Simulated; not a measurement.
All-electron atom: the radium ion Ra2+ in [Rn]. Method: non-relativistic Kohn-Sham, PBE, spin-polarised, spherical densities, point nucleus; relativity is left out, which matters for an element this heavy; computed with a radial shooting solver on a logarithmic mesh with Libxc functionals.

Unscreened Slater integrals over Kohn-Sham orbitals (hartree). They are taken over the spin-up orbitals. Empty in this configuration: 5f.

F0(6p,6p): 0.42532
F2(6p,6p): 0.23385
F0(6p,6s): 0.44974
G1(6p,6s): 0.30764
F0(6p,5d): 0.52186
F2(6p,5d): 0.16423
G1(6p,5d): 0.045459
G3(6p,5d): 0.044238
F0(6p,5p): 0.53021
F2(6p,5p): 0.14416
G0(6p,5p): 0.024350
G2(6p,5p): 0.033618
F0(6p,5f): 0.45474
F2(6p,5f): 0.21293
G2(6p,5f): 0.16139
G4(6p,5f): 0.11539
F0(6s,6s): 0.48047
F0(6s,5d): 0.57836
G2(6s,5d): 0.068669
F0(6s,5p): 0.58948
G1(6s,5p): 0.041716
F0(6s,5f): 0.49033
G3(6s,5f): 0.15653
F0(5d,5d): 0.91371
F2(5d,5d): 0.48553
F4(5d,5d): 0.32988
F0(5d,5p): 0.97035
F2(5d,5p): 0.51342
G1(5d,5p): 0.64914
G3(5d,5p): 0.40936
F0(5d,5f): 0.64027
F2(5d,5f): 0.27654
F4(5d,5f): 0.17076
G1(5d,5f): 0.31013
G3(5d,5f): 0.18928
G5(5d,5f): 0.13406
F0(5p,5p): 1.0409
F2(5p,5p): 0.56417
F0(5p,5f): 0.65917
F2(5p,5f): 0.26132
G2(5p,5f): 0.19817
G4(5p,5f): 0.13403
F0(5f,5f): 0.51399
F2(5f,5f): 0.24614
F4(5f,5f): 0.15682
F6(5f,5f): 0.11368

Timing: the calculation behind this took 0.24 s (wall time) on one thread (processor not recorded).
